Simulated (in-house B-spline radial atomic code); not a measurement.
The outermost shell (largest non-relativistic mean radius) with and without relativity; Dirac values are averaged over j. Computed with a B-spline radial code for spherical atoms: non-relativistic Hartree-Fock and Dirac-Hartree-Fock, averages of the configuration (point nuclei without relativity, finite nuclei with it).

For ions that NIST doesn't list, the configuration is carried over from the isoelectronic series.

```json
{"ion": "F+", "configuration": "[He] 2s2 2p4", "outermost shell": "2p", "radius non-relativistic (bohr)": "0.9736", "radius Dirac (bohr)": "0.97343", "radius change (%)": "-0.017422", "level non-relativistic (eV)": "-38.704", "level Dirac (eV)": "-38.693", "spin-orbit splitting (eV)": "0.076582"}
{"ion": "P+", "configuration": "[Ne] 3s2 3p2", "outermost shell": "3p", "radius non-relativistic (bohr)": "2.1466", "radius Dirac (bohr)": "2.1463", "radius change (%)": "-0.013099", "level non-relativistic (eV)": "-18.917", "level Dirac (eV)": "-18.904", "spin-orbit splitting (eV)": "0.064047"}
{"ion": "S+", "configuration": "[Ne] 3s2 3p3", "outermost shell": "?", "radius non-relativistic (bohr)": "?", "radius Dirac (bohr)": "?", "radius change (%)": "?", "level non-relativistic (eV)": "?", "level Dirac (eV)": "?", "spin-orbit splitting (eV)": "?"}
{"ion": "Cu+", "configuration": "[Ar] 3d10", "outermost shell": "3d", "radius non-relativistic (bohr)": "0.97763", "radius Dirac (bohr)": "0.98284", "radius change (%)": "0.53254", "level non-relativistic (eV)": "-22.045", "level Dirac (eV)": "-21.846", "spin-orbit splitting (eV)": "0.36019"}
{"ion": "Gd+", "configuration": "[Xe] 4f7 5d1 6s1", "outermost shell": "6s", "radius non-relativistic (bohr)": "4.0893", "radius Dirac (bohr)": "3.8588", "radius change (%)": "-5.6362", "level non-relativistic (eV)": "-10.500", "level Dirac (eV)": "-11.19", "spin-orbit splitting (eV)": "-"}
{"ion": "Er+", "configuration": "[Xe] 4f12 6s1", "outermost shell": "?", "radius non-relativistic (bohr)": "?", "radius Dirac (bohr)": "?", "radius change (%)": "?", "level non-relativistic (eV)": "?", "level Dirac (eV)": "?", "spin-orbit splitting (eV)": "?"}
{"ion": "Pt+", "configuration": "[Xe] 4f14 5d9", "outermost shell": "5d", "radius non-relativistic (bohr)": "1.5914", "radius Dirac (bohr)": "1.6224", "radius change (%)": "1.9511", "level non-relativistic (eV)": "-20.405", "level Dirac (eV)": "-19.522", "spin-orbit splitting (eV)": "1.5028"}
{"ion": "Ra+", "configuration": "[Rn] 7s1", "outermost shell": "7s", "radius non-relativistic (bohr)": "4.9891", "radius Dirac (bohr)": "4.5165", "radius change (%)": "-9.4733", "level non-relativistic (eV)": "-8.565", "level Dirac (eV)": "-9.4937", "spin-orbit splitting (eV)": "-"}
{"ion": "Am+", "configuration": "[Rn] 5f7 7s1", "outermost shell": "7s", "radius non-relativistic (bohr)": "4.5827", "radius Dirac (bohr)": "3.9513", "radius change (%)": "-13.779", "level non-relativistic (eV)": "-9.318", "level Dirac (eV)": "-10.883", "spin-orbit splitting (eV)": "-"}
{"ion": "Bk+", "configuration": "[Rn] 5f9 7s1", "outermost shell": "?", "radius non-relativistic (bohr)": "?", "radius Dirac (bohr)": "?", "radius change (%)": "?", "level non-relativistic (eV)": "?", "level Dirac (eV)": "?", "spin-orbit splitting (eV)": "?"}
{"ion": "Fl+", "configuration": "[Rn] 5f14 6d10 7s2 7p1", "outermost shell": "7p", "radius non-relativistic (bohr)": "3.4295", "radius Dirac (bohr)": "3.1717", "radius change (%)": "-7.5182", "level non-relativistic (eV)": "-12.317", "level Dirac (eV)": "-13.181", "spin-orbit splitting (eV)": "5.2775"}
```

Task: Fill in the row of S+.

Result: outermost shell: 3p; radius non-relativistic (bohr): 1.9033; radius Dirac (bohr): 1.9028; radius change (%): -0.029851; level non-relativistic (eV): -21.984; level Dirac (eV): -21.971; spin-orbit splitting (eV): 0.10086.

Task: Fill in the row of Er+.

Result: outermost shell: 6s; radius non-relativistic (bohr): 4.1052; radius Dirac (bohr): 3.8489; radius change (%): -6.242; level non-relativistic (eV): -10.360; level Dirac (eV): -11.061.

Task: Fill in the row of Bk+.

Result: outermost shell: 7s; radius non-relativistic (bohr): 4.5041; radius Dirac (bohr): 3.847; radius change (%): -14.591; level non-relativistic (eV): -9.477; level Dirac (eV): -11.175.

Cost: 22 timed runs behind this took 0.04 to 2.5 s of wall time each (median 0.49 s), on one thread (processor not recorded).
